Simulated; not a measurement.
Reactions of CH5BClFSi, SMILES `B[SiH2]C(F)Cl`.

Computed with an electronic-structure code on PBE0-D4/def2-TZVP structures; ΔE is electronic, products minus reactants. CCSD(T)/CBS adds triple-zeta CCSD(T) − MP2 to the extrapolated MP2 energy (def2 sets, frozen cores). This one scheme is used for every species. Functionals use def2-TZVPP. For Br, Ga outer-core shells are correlated without core-valence functions, which leaves a few kJ/mol of doubt a bond. Scalar relativity is left out up to krypton. Each species was taken in one conformer, which may not be the lowest. Close contacts that the SMILES don't draw, and that count in the energies: S···B 2.08 Å in `B[SiH2]SC#N`.

```json
{"reaction": "`B[SiH2]C(F)Cl` + `[NH2][AlH2]` → `B[NH][AlH2]` + `FC([SiH3])Cl`", "CCSD(T)/CBS(def2) (kcal/mol)": "-35.5"}
{"reaction": "`B[SiH2]C(F)Cl` + `O=CB(O)[SiH3]` → `B[SiH2]C=O` + `OB([SiH3])C(F)Cl`", "CCSD(T)/CBS(def2) (kcal/mol)": "1.5"}
{"reaction": "`B[SiH2]C(F)Cl` + `C=C(O)[SiH3]` → `BOC(=C)[SiH3]` + `FC([SiH3])Cl`", "CCSD(T)/CBS(def2) (kcal/mol)": "-39.2"}
{"reaction": "`B[SiH2]C(F)Cl` + HBr → `B[SiH2]Br` + `FCCl`", "CCSD(T)/CBS(def2) (kcal/mol)": "-27.2"}
{"reaction": "`B[SiH2]C(F)Cl` + `C[SiH2]SC#N` → `B[SiH2]SC#N` + `C[SiH2]C(F)Cl`", "CCSD(T)/CBS(def2) (kcal/mol)": "-0.8"}
{"reaction": "`B[SiH2]C(F)Cl` + `[OH][GaH2]` → `B[O][GaH2]` + `FC([SiH3])Cl`", "CCSD(T)/CBS(def2) (kcal/mol)": "?"}
{"reaction": "`B[SiH2]C(F)Cl` + `C=CC` → `FC([SiH3])Cl` + `BC(=C)C`", "CCSD(T)/CBS(def2) (kcal/mol)": "?"}
{"reaction": "`B[SiH2]C(F)Cl` + `OBF` → `BOBF` + `FC([SiH3])Cl`", "CCSD(T)/CBS(def2) (kcal/mol)": "-32.4"}
{"reaction": "`B[SiH2]C(F)Cl` + `F[SiH2]N[SiH3]` → `B[SiH2]N[SiH3]` + `F[SiH2]C(F)Cl`", "CCSD(T)/CBS(def2) (kcal/mol)": "?"}
{"reaction": "`B[SiH2]C(F)Cl` + `CN[SiH2]NC` → `BN[SiH2]NC` + `C[SiH2]C(F)Cl`", "CCSD(T)/CBS(def2) (kcal/mol)": "-60.2"}
```

Problem. Fill in the missing values. (Best estimate.)

Solution. The calculation gave: `B[SiH2]C(F)Cl` + `[OH][GaH2]` → `B[O][GaH2]` + `FC([SiH3])Cl`: -36.8 kcal/mol; `B[SiH2]C(F)Cl` + `C=CC` → `FC([SiH3])Cl` + `BC(=C)C`: -10.1 kcal/mol; `B[SiH2]C(F)Cl` + `F[SiH2]N[SiH3]` → `B[SiH2]N[SiH3]` + `F[SiH2]C(F)Cl`: +7.5 kcal/mol.

Largest T1 diagnostic: 0.016, for `B[SiH2]C=O`.

Wall-clock times of runs on species here (2 to 15 atoms): PBE0-D4/def2-TZVPP single point (26 runs), 0.5 to 5 s each on 2 to 4 threads; PBE0-D4/def2-TZVP relaxation (25 runs), 2.5 to 95 s each on 2 to 4 threads, plus one NVIDIA H100 GPU for one of the runs; CCSD(T)/def2-TZVPP single point (26 runs), 0.89 s to 19 min each on 2 to 4 threads, plus one NVIDIA H100 GPU for one of the runs; PBE0-D4/def2-TZVP vibrational analysis (19 runs), 3.5 s to 3.3 min each on 2 to 4 threads, plus one NVIDIA H100 GPU for one of the runs. They ran on various AMD EPYC and Arm Neoverse processors (where recorded). Some hosts and some GPUs were shared, and the program was a development build.
